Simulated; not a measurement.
A set of 12 reactions (ligand exchange), with CCSD(T)/CBS values in kJ/mol:

| reaction | ΔE |
| --- | --- |
| `F[Si](Cl)(O[SiH3])O[SiH3]` + H–F → `F[Si](F)(Cl)O[SiH3]` + `O[SiH3]` | -11.1 |
| `FC([SiH3])[SiH2][SiH3]` + H₂S → `FC([SiH3])[SiH2]S` + SiH₄ | -60.4 |
| `B[SiH](C)[SiH3]` + `[AlH2][SH]` → `C[SiH]([SiH3])[S][AlH2]` + BH₃ | -83.9 |
| `[NH2][Zr]([F])([F])[F]` + `CC(C)N` → `CC(C)[NH][Zr]([F])([F])[F]` + NH₃ | -14.6 |
| `N#C[Si](N)(N)Cl` + HCl → `N[Si](N)(Cl)Cl` + `C#N` | -60.4 |
| `C[CH2][AlH][SiH3]` + `[OH][Mg][N]([SiH3])[SiH3]` → `[SiH3][O][Mg][N]([SiH3])[SiH3]` + `C[CH2][AlH2]` | -116.1 |
| `OC[SiH](O)[SiH3]` + `OPS` → `OP([SiH3])S` + `OC[SiH2]O` | -14.6 |
| `[SiH3]P` + `C1N[SiH2]1` → `PN1C[SiH2]1` + SiH₄ | 23.8 |
| `C[SiH](S)CCl` + H–F → `C[SiH](F)S` + `CCl` | -143.2 |
| `C#[C][SnH]([CH3])[F]` + HBr → `[CH3][SnH]([F])[Br]` + `C#C` | -93.6 |
| `C[SiH]([SiH3])[SeH]` + H₂S → `C[SiH](S)[SeH]` + SiH₄ | -62.0 |
| `[SiH3][SiH2][SiH2][SiH2][GeH3]` + HI → `[SiH3][SiH2]I` + `[SiH3][SiH2][GeH3]` | -71.6 |

Isolated molecules relaxed with PBE0-D4/def2-TZVP; ΔE leaves out vibrations. CBS: MP2 limit from def2 TZ/QZ plus the TZ coupled-cluster correction, frozen cores. This one scheme is used for every species. DFT in def2-TZVPP. B3LYP here is the variant with VWN-RPA as its local correlation; programs differ in this. Elements past krypton have def2 core potentials. For Br, Ge, I, Mg, Se, Sn, Zr outer-core shells are correlated without core-valence functions, which leaves a few kJ/mol of doubt a bond. Scalar relativity is left out up to krypton. One conformer a species, not always the lowest. Close contacts that the SMILES don't draw, and that count in the energies: H···Al 1.96 Å in `C[SiH]([SiH3])[S][AlH2]`.

(1) Give the mean, mean absolute and largest difference (level minus CCSD(T)/CBS, kJ/mol) for: r2SCAN-D4, PBE0-D4, B3LYP-D4, ωB97X-V, ωB97M-V, B2PLYP, r2SCAN, B3LYP, HF/def2-TZVPP, MP2/def2-TZVPP, CCSD(T)/def2-TZVPP, MP2/def2-QZVPP, SCS-MP2/def2-QZVPP, CCSD/CBS(def2). (Estimate.)

The largest T1 diagnostic in the set is 0.017, for `[NH2][Zr]([F])([F])[F]` (customary mark 0.02).

CCSD(T)/CBS is a level of theory with its own doubt, and the functionals carry their triple-zeta basis error, so these figures describe this set and don't rank the functionals.

Answers

(1) Computed: 
| level | mean | mean absolute | largest |
| --- | --- | --- | --- |
| r2SCAN-D4 | 0.9 | 4.4 | 9.7 |
| PBE0-D4 | 5.2 | 5.9 | 21.6 |
| B3LYP-D4 | 0.8 | 3.9 | 7.6 |
| ωB97X-V | 0.6 | 3.2 | -7.2 |
| ωB97M-V | -1.6 | 2.8 | -5.6 |
| B2PLYP | -1.8 | 5.0 | -14.3 |
| r2SCAN | 0.5 | 4.9 | -11.1 |
| B3LYP | -0.3 | 7.8 | -20.8 |
| HF/def2-TZVPP | -8.6 | 14.1 | -34.4 |
| MP2/def2-TZVPP | -2.8 | 5.1 | 10.0 |
| CCSD(T)/def2-TZVPP | 2.7 | 3.8 | 12.4 |
| MP2/def2-QZVPP | -4.6 | 5.5 | -12.6 |
| SCS-MP2/def2-QZVPP | -4.9 | 6.0 | -12.6 |
| CCSD/CBS(def2) | -0.8 | 2.1 | -4.8 |

Wall-clock times of runs on species here (2 to 17 atoms): PBE0-D4/def2-TZVPP single point (44 runs), 0.15 to 14 s each on 2 to 4 threads, plus one NVIDIA H100 GPU for 5 of the runs; wB97X-V/def2-TZVPP single point (44 runs), 0.4 to 21 s each on 2 to 4 threads, plus one NVIDIA H100 GPU for 5 of the runs; MP2/def2-QZVPP single point (31 runs), 3.9 to 61 s each on 2 to 4 threads, plus one NVIDIA H100 GPU for 5 of the runs; PBE0-D4/def2-TZVP vibrational analysis (33 runs), 1.2 s to 4.5 min each on 2 to 4 threads, plus one NVIDIA H100 GPU for one of the runs. They ran on various AMD EPYC, Arm Neoverse and Intel Xeon processors (where recorded). Some hosts and some GPUs were shared, and the program was a development build.
